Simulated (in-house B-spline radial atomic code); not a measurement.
The outermost shell (largest non-relativistic mean radius) with and without relativity; Dirac values are averaged over j. Computed with an all-electron radial atomic-structure program (B-spline basis): non-relativistic Hartree-Fock and Dirac-Hartree-Fock, averages of the configuration (point nuclei without relativity, finite nuclei with it).

For ions that NIST doesn't list, the configuration is carried over from the isoelectronic series.

| ion | configuration | outermost shell | radius non-relativistic (bohr) | radius Dirac (bohr) | radius change (%) | level non-relativistic (eV) | level Dirac (eV) | spin-orbit splitting (eV) |
| --- | --- | --- | --- | --- | --- | --- | --- | --- |
| Db4+ | [Rn] 5f14 6d1 | 6d | 1.9145 | 1.9684 | 2.817 | -45.277 | -43.024 | 1.3767 |
| Sg4+ | [Rn] 5f14 6d2 | 6d | 1.8424 | 1.8914 | 2.6609 | -47.510 | -45.172 | 1.6539 |
| Bh4+ | [Rn] 5f14 6d3 | 6d | 1.7771 | 1.8218 | 2.5164 | -49.733 | -47.314 | 1.9514 |
| Hs4+ | [Rn] 5f14 6d4 | 6d | 1.7175 | 1.7584 | 2.384 | -51.950 | -49.452 | 2.2692 |
| Mt4+ | [Rn] 5f14 6d5 | 6d | 1.6627 | 1.7004 | 2.2625 | -54.164 | -51.588 | 2.6081 |
| Ds4+ | [Rn] 5f14 6d5 7s1 | 7s | 2.6781 | 2.1973 | -17.952 | -40.076 | -50.112 | - |

Time and hardware: 12 timed runs behind this took 0.11 to 2.1 s of wall time each (median 0.86 s), on one thread (processor not recorded).
